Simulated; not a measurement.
Coupled-cluster diagnostics for the cluster Nb2S2⁺.

Geometry of the doublet (PBE-D4/def2-SVP):

```xyz
4

Nb    0.212   -1.010    1.274
Nb    0.257    1.476    0.665
S    -0.264   -1.966   -0.545
S    -0.206    1.500   -1.393
```

In the def2 sets Nb takes a core potential; there is no spin–orbit coupling. Correlated methods freeze 10 core orbitals; core or outer-core shells of Nb are correlated, in sets that lack core-valence functions. In CCSD on the charge 1 doublet the largest single amplitude is 0.56, so its Hartree–Fock determinant may place the open shell otherwise than the density functionals do. No other spin state of charge 1 was run. Another isomer (doublet) lies 3.23 eV lower at PBE0-D4/def2-TZVP; other spin states weren't run for this one.

Estimate the CCSD(T) correlation energy, the shares of MP2 and (T), T1 and the reference's ⟨S²⟩ for: charge 1, doublet, own geometry in def2-SVP; and the rough time on 4 threads of Intel Xeon 6975P-C on a shared host.


```tsv
state	basis	correlation (eV)	MP2 share (%)	(T) share (%)	T1	⟨S²⟩ (pure)	wall time	remarks
charge 1, doublet, own geometry	def2-SVP	-23.682	85.6	6.9	0.143	3.41 (0.75)	28 s	flagged by the program, large T1 (0.143), spin-contaminated (⟨S²⟩ 3.41)
```
Customary marks for T1 are 0.02 (closed shells), 0.045 (open shells) and about 0.05 (3d metals). T1 exceeds 0.02 in 1 of 1 rows and 0.045 in 1; the higher it lies, the less the single-reference result can be trusted.
